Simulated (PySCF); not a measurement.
Choosing a molecule for a target property.

Each SMILES stands for a single optimised conformer of the isolated species, non-relativistic unless stated; the electronic structure was computed with PySCF and density fitting.

The conformers computed, where there is a choice (atom-mapped SMILES and torsion angles):
- `[CH2:1]=[C:2]([CH3:3])[C:4](=[CH2:5])[C:6](=[O:7])[OH:8]`: C1–C2–C4–C5 56°, C2–C4–C6–O7 -166°, H–O8–C6–C4 178°
- `[F:1][SiH2:2][C:3]#[C:4][SiH2:5][PH2:6]`: H–P6–Si5–C4 47°, H–P6–Si5–C4 -46°
- `[CH3:1][CH2:2][CH2:3][S:4](=[O:5])(=[O:6])[CH2:7][CH2:8][CH3:9]`: C1–C2–C3–S4 74°, C2–C3–S4–O5 52°, C3–S4–C7–C8 175°, S4–C7–C8–C9 -177°
- `[CH3:1][CH2:2][C:3]#[C:4][Si@H:5]([OH:6])[O:7][CH3:8]`: C4–Si5–O7–C8 -54°, H–O6–Si5–C4 -91°

The conformers of `CCCOC(=O)C(=O)OC` and `FC(F)=C(F)[C@]12CC[C@H](C1)C2` aren't listed.

Question: Wanted: HOMO energy between -7.8 eV and -7.5 eV (PBE0/pcSseg-1) and HOMO–LUMO gap below 7.8 eV (PBE0/pcSseg-1), at GFN2-xTB geometries. Which candidate meets both?
A. `CCCOC(=O)C(=O)OC`
B. `CCC#C[Si@H](O)OC`
C. `F[SiH2]C#C[SiH2]P`
D. `C1C[C@]2(C(F)=C(F)F)C[C@H]1C2`
E. `CCCS(=O)(=O)CCC`
F. `C=C(C)C(=C)C(=O)O`

Answer: C. Computed values:
```csv
species,HOMO energy,HOMO–LUMO gap
CCCS(=O)(=O)CCC,-7.99 eV,8.98 eV
CCCOC(=O)C(=O)OC,-7.87 eV,6.56 eV
CCC#C[Si@H](O)OC,-7.76 eV,7.91 eV
F[SiH2]C#C[SiH2]P,-7.64 eV,6.35 eV
C=C(C)C(=C)C(=O)O,-7.31 eV,5.92 eV
C1C[C@]2(C(F)=C(F)F)C[C@H]1C2,-7.11 eV,7.66 eV
```

Time and hardware: 6 timed runs behind this (PBE0/pcSseg-1 NMR shielding; inputs of 12 to 23 atoms) needed 26 s to 2 min of wall time each (median 49 s), on one thread of Arm Neoverse N1 or Intel Xeon at 2.5 GHz (where recorded). Some hosts were shared, so the times are rough.
